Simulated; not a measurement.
Pa3+, configuration [Rn] 7p2 (not the ground configuration). All-electron calculation, Dirac Kohn-Sham, BLYP, spin-unpolarised, spherical densities, finite nucleus; open shells are shared between the two j in proportion to 2j + 1; Fermi nuclear charge, rms radius 5.6995 fm. Program: a radial shooting solver on a logarithmic mesh with Libxc functionals.

X-ray form factor f0, the Fourier transform of the density (f0(0) = 88):

| sin(theta)/lambda (1/angstrom) | f0 (electrons) |
|---|---|
| 0.05 | 86.695 |
| 0.1 | 83.493 |
| 0.15 | 79.605 |
| 0.2 | 75.630 |
| 0.25 | 71.671 |
| 0.3 | 67.798 |
| 0.4 | 60.750 |
| 0.5 | 54.838 |
| 0.6 | 49.775 |
| 0.8 | 41.383 |
| 1 | 34.915 |
| 1.25 | 28.736 |
| 1.5 | 23.901 |
| 2 | 17.454 |

The calculation behind this took 0.2 s on one thread (processor not recorded).
